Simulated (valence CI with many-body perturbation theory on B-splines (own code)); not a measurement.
**W³⁺: E2, M1 decay**

Level of theory: valence CI with perturbative core correlation (CI+MBPT): three valence electrons over a frozen Dirac-Fock core [Xe] 4f14, a basis of 9 s, 9 p, 10 d, 8 f, 5 g, 3 h, 1 i functions for each j, with the one-electron correlation potential Σ1 (screened to all orders), the two-electron term Σ2, the three-electron term Σ3, Breit, model QED; selected single and double excitations, second order for the rest, scaled by the run's own slope (own B-spline code, finite nucleus).

Set against measurement, 53 firmly paired levels are off by 1247 cm⁻¹ on average, the worst by 2882. With 11 doubtful pairs counted in, the figures over all 64 are 1259 and 2882. The measured levels come from a selection out of J. Phys. B 45, 035001 (2012).

Lines 1 to 51 of 120 in falling wavelength, among levels below 14.426 eV, chosen from the decays that carry over 1 % of a level's rate. Wavelengths and rates use the calculated energies, and at a given line strength a rate goes as λ⁻³ for M1 and λ⁻⁵ for E2, so a wrong wavelength makes a wrong rate. Electric multipoles are in the length gauge with retardation, E1 and E2 with the static RPA response of the core. M1 uses the operator L + gS. S is in atomic units (e²a₀⁴ for E2 and M2, e²a₀⁶ for E3), for M1 in squared Bohr magnetons. Weak lines are less certain than strong ones. Lines between different terms over intervals too small for the method are left out, as are lines whose strength nearly cancels.

Where both levels of a line are paired with measured ones, from J. Phys. B 45, 035001 (2012), the wavelength that these give stands beside the calculated one, and Miss is how far the calculated wavelength lies from it. The measured values were transcribed from the pages of the source, so a misread entry can't be ruled out. A question mark means that the comparison is doubtful, for a reason given below the table.

Names give the largest LS component (configuration and term), which can be under half, so a name can repeat, a term be missing and a line seem to break the LS rules; names also repeat where a configuration has a term twice. Letters in brackets count levels of one name in rising energy.

```csv
λ vac (Å),λ from measured levels,Miss (%),Upper,Lower,Type,A (s⁻¹),S (a.u.)
65480,64420,+1.6,5d3 4P_1/2,5d3 4P_3/2 [a],M1,9.21e-02,1.92e+00
41960,41640,+0.75,5d2 6s 4F_5/2,5d2 6s 4F_3/2,M1,5.25e-01,8.62e+00
38770,39810,-2.6,5d3 4F_9/2,5d3 4F_7/2,M1,3.81e-01,8.24e+00
31120,31180,-0.19,5d3 4F_7/2,5d3 4F_5/2,M1,1.28e+00,1.14e+01
28910,28270,+2.3,5d3 4F_5/2,5d3 4F_3/2,M1,1.63e+00,8.75e+00
25550,25410,+0.57,5d2 6s 4F_7/2,5d2 6s 4F_5/2,M1,2.36e+00,1.17e+01
23750,23840,-0.37,5d2 6s 4F_9/2,5d2 6s 4F_7/2,M1,1.91e+00,9.47e+00
22740,23540,-3.4 ?,5d3 2D_5/2 [a],5d3 4P_3/2 [b],M1,7.40e-01,1.94e+00
18610,19340,-3.8,5d3 2F_5/2,5d3 2D_5/2 [a],M1,7.27e-02,1.04e-01
17270,17930,-3.7,5d3 2D_5/2 [a],5d3 4P_5/2,M1,5.65e-01,6.47e-01
16530,16620,-0.51,5d3 2H_11/2,5d3 2H_9/2,M1,1.50e+00,3.01e+00
15100,15170,-0.44,5d3 2P_1/2,5d3 4P_1/2,M1,5.61e+00,1.43e+00
14840,14820,+0.14 ?,5d3 4P_3/2 [b],5d3 4P_1/2,M1,1.26e+00,6.12e-01
14800,15040,-1.6 ?,5d3 2P_3/2,5d3 4P_3/2 [b],M1,3.21e+00,1.54e+00
14560,14350,+1.4,5d3 4P_5/2,5d3 4P_3/2 [a],M1,2.78e+00,1.91e+00
14550,14700,-0.99,5d3 2P_3/2,5d3 2P_1/2,M1,2.27e+00,1.04e+00
14180,14390,-1.5,5d3 2H_9/2,5d3 4F_9/2,M1,3.22e+00,3.40e+00
13770,14960,-8.0,5d3 4P_3/2 [a],5d3 4F_5/2,M1,8.08e-01,3.13e-01
12620,12670,-0.45,5d3 2G_9/2,5d3 2H_9/2,M1,4.83e+00,3.60e+00
12270,12280,-0.05,5d3 2P_1/2,5d3 4P_3/2 [a],M1,2.26e-01,3.09e-02
12270,12530,-2.1,5d3 2P_3/2,5d3 4P_5/2,M1,2.85e+00,7.80e-01
12100,12050,+0.42 ?,5d3 4P_3/2 [b],5d3 4P_3/2 [a],M1,6.80e+00,1.79e+00
11400,11320,+0.74,5d3 2G_9/2,5d3 2G_7/2,M1,5.13e+00,2.82e+00
11380,11740,-3.1,5d3 2G_7/2,5d3 4F_7/2,M1,2.38e+00,1.04e+00
10380,10570,-1.8,5d3 2H_9/2,5d3 4F_7/2,M1,2.85e+00,1.18e+00
9328,9784,-4.7,5d3 4P_3/2 [a],5d3 4F_3/2,M1,2.92e+00,3.52e-01
9159,9574,-4.3,5d3 4P_5/2,5d3 4F_7/2,M1,4.34e-01,7.42e-02
8955,9304,-3.8,5d3 2F_5/2,5d3 4P_5/2,M1,7.40e-01,1.18e-01
8634,8911,-3.1,5d3 2F_7/2,5d3 4P_5/2,M1,8.04e-02,1.54e-02
8332,8530,-2.3,5d3 2G_7/2,5d3 4F_5/2,M1,5.64e+00,9.68e-01
8165,8494,-3.9,5d3 4P_1/2,5d3 4F_3/2,M1,5.63e-01,2.27e-02
8165,8494,-3.9,5d3 4P_1/2,5d3 4F_3/2,E2,8.14e-02,5.28e+00
7897,7971,-0.92,5d3 2D_5/2 [a],5d3 4P_3/2 [a],M1,6.76e-01,7.40e-02
7632,7712,-1.0,5d3 2H_11/2,5d3 4F_9/2,M1,1.18e+00,2.33e-01
7521,7888,-4.7,5d3 2F_5/2,5d3 2G_7/2,M1,1.05e+00,9.96e-02
7521,7888,-4.7,5d3 2F_5/2,5d3 2G_7/2,E2,2.04e-01,2.62e+01
7298,7465,-2.2 ?,5d2 6s 2F_5/2,5d2 6s 4F_3/2,M1,4.80e+00,4.15e-01
7293,7604,-4.1,5d3 2F_7/2,5d3 2G_7/2,M1,1.88e+00,2.17e-01
7076,7325,-3.4,5d3 4P_5/2,5d3 4F_5/2,M1,3.74e-01,2.95e-02
6676,6739,-0.93,5d3 2G_9/2,5d3 4F_9/2,M1,9.23e-01,1.02e-01
6658,6690,-0.48,5d3 2P_3/2,5d3 4P_3/2 [a],M1,1.21e+00,5.31e-02
6490,6744,-3.8,5d3 2P_1/2,5d3 4F_5/2,E2,1.01e-01,2.08e+00
6467,6723,-3.8,5d3 2D_5/2 [b],5d3 2F_7/2,M1,2.92e+00,1.76e-01
6441,6675,-3.5 ?,5d3 4P_3/2 [b],5d3 4F_5/2,M1,5.89e+00,2.34e-01
6298,6515,-3.3,5d3 2D_5/2 [b],5d3 2F_5/2,M1,6.62e+00,3.68e-01
6117,6328,-3.3,5d3 2D_3/2,5d3 2F_5/2,M1,5.27e+00,1.79e-01
6117,6328,-3.3,5d3 2D_3/2,5d3 2F_5/2,E2,4.16e-01,1.27e+01
5984,6242,-4.1,5d3 2D_5/2 [a],5d3 4F_7/2,M1,6.94e+00,3.31e-01
5850,6149,-4.9,5d2 6s 4F_7/2,5d3 2D_5/2 [a],M1,6.02e-01,3.58e-02
5695,5763,-1.2,5d3 2G_9/2,5d3 4F_7/2,M1,1.60e+00,1.10e-01
5544,5644,-1.8,5d3 2F_5/2,5d3 4P_3/2 [a],M1,8.84e-01,3.35e-02
```

Over the 45 lines with a measured wavelength and no question mark the mean size of the miss is 2.5 %, the median 2.3 % and the largest 8.0 %. With the 6 doubtful ones counted in, the figures over all 51 are 2.4 %, 2.3 % and 8.0 %.

Doubtful pairings, in cm⁻¹ above the measured ground level. Weight is the share of the computed level that has the source's configuration and term, or its configuration where the label shows no term; it is summed over the four largest components and can fall short.

```csv
Level,Label in the source,Measured,Computed,Difference,Weight %,Doubt
5d3 4P_3/2 [b],5d3 2D,18519.0,18984.1,+465,40,the computed level leads with another term
5d2 6s 2F_5/2,5d2 6s 4P,46087.6,47881.6,+1794,22,the computed level leads with another term
```

Timing: the calculation behind this took 3.1 min on one thread of Intel Xeon at 2.3 GHz. The host was shared, so the time is rough.
